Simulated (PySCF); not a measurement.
This PySCF input asks for the NMR shieldings of `CC#C[C@@H](C)[AsH][SiH3]`, C5H11AsSi; the geometry comes from GFN2-xTB.

```python
import basis_set_exchange as bse
import numpy as np
from pyscf import gto, dft
from pyscf.prop import nmr

atoms = """
C    -2.096420    2.188376   -0.120931
C    -1.295849    0.982483   -0.076561
C    -0.626946   -0.012567   -0.016717
C     0.135445   -1.237542    0.008403
C    -0.772204   -2.441964   -0.253209
As    1.644442   -1.209281   -1.336812
Si    2.659526    0.752839   -0.620462
H    -2.011103    2.730799    0.821099
H    -1.759041    2.834856   -0.931457
H    -3.143537    1.934566   -0.288082
H     0.603918   -1.345728    0.997857
H    -1.221646   -2.364521   -1.243980
H    -0.194355   -3.366825   -0.206631
H    -1.574034   -2.491712    0.483865
H     0.844743   -0.504890   -2.403263
H     3.521358    0.444600    0.532215
H     1.750124    1.826263   -0.208398
H     3.526820    1.286564   -1.678114
"""
names = dict.fromkeys(["C", "As", "Si", "H"], "pcSseg-1")
basis = {el: gto.basis.parse(bse.get_basis(n, elements=[el], fmt="nwchem")) for el, n in names.items()}
mol = gto.M(atom=atoms, basis=basis, charge=0, verbose=0)
mf = dft.RKS(mol, xc="PBE0")
mf.grids.level = 2
mf.grids.alignment = dft.numint.BLKSIZE   # the property module wants whole blocks of grid points
mf.conv_tol = 1e-9
mf.kernel()

calc = nmr.RKS(mf)   # GIAO
C = mf.mo_coeff
Co = C[:, mf.mo_occ > 0]
resp = mf.gen_response(singlet=True, hermi=2)
def vind(x):   # induced exchange potential for any number of trial vectors
    d = np.einsum("pi,xij,qj->xpq", C, 2 * x.reshape(-1, C.shape[1], Co.shape[1]), Co, optimize=True)
    return np.einsum("xpq,pi,qj->xij", resp(d - d.transpose(0, 2, 1)), C, Co, optimize=True).ravel()
mo1, _ = nmr.rhf.solve_mo1(calc, with_cphf=vind)
sigma = calc.kernel(mo1)
for i, s in enumerate(sigma):   # ppm
    w = np.linalg.eigvalsh((s + s.T) / 2)
    print("%2d %-2s iso %8.1f  s11 %8.1f  s22 %8.1f  s33 %8.1f" % (i, mol.atom_pure_symbol(i), w.mean(), *w))
```

Question: Give the expected output.

Answer: 
```
 0 C  iso    181.8  s11    174.5  s22    174.7  s33    196.2
 1 C  iso    100.2  s11     23.1  s22     34.9  s33    242.4
 2 C  iso     95.7  s11     -3.7  s22     11.5  s33    279.3
 3 C  iso    164.8  s11    157.2  s22    165.2  s33    172.0
 4 C  iso    159.4  s11    139.8  s22    153.6  s33    184.9
 5 As iso   1613.0  s11   1317.7  s22   1493.1  s33   2028.1
 6 Si iso    433.0  s11    392.2  s22    429.0  s33    477.8
 7 H  iso     29.6  s11     24.4  s22     27.7  s33     36.8
 8 H  iso     29.6  s11     24.1  s22     28.6  s33     36.2
 9 H  iso     29.7  s11     24.2  s22     27.9  s33     36.9
10 H  iso     29.4  s11     26.0  s22     26.8  s33     35.3
11 H  iso     30.2  s11     26.6  s22     28.8  s33     35.3
12 H  iso     30.2  s11     25.2  s22     28.4  s33     37.1
13 H  iso     29.9  s11     25.0  s22     27.4  s33     37.3
14 H  iso     28.8  s11     22.8  s22     25.2  s33     38.3
15 H  iso     27.7  s11     24.0  s22     25.2  s33     34.1
16 H  iso     27.3  s11     22.7  s22     27.1  s33     32.0
17 H  iso     27.7  s11     24.0  s22     24.9  s33     34.3
```

These numbers come from an equivalent density-fitted implementation of the same equations, which agrees with the script to about 0.01 ppm for H and up to a few tenths of a ppm for heavy atoms, so last digits may differ.

Relativistic effects, spin–orbit coupling among them, are left out; they matter for As and for the light atoms bonded to it.

Size and cost of the density-fitted run: 205 basis functions, 72 s wall time on 1 thread of an Arm Neoverse N1, shared host; peak memory 0.86 GiB.
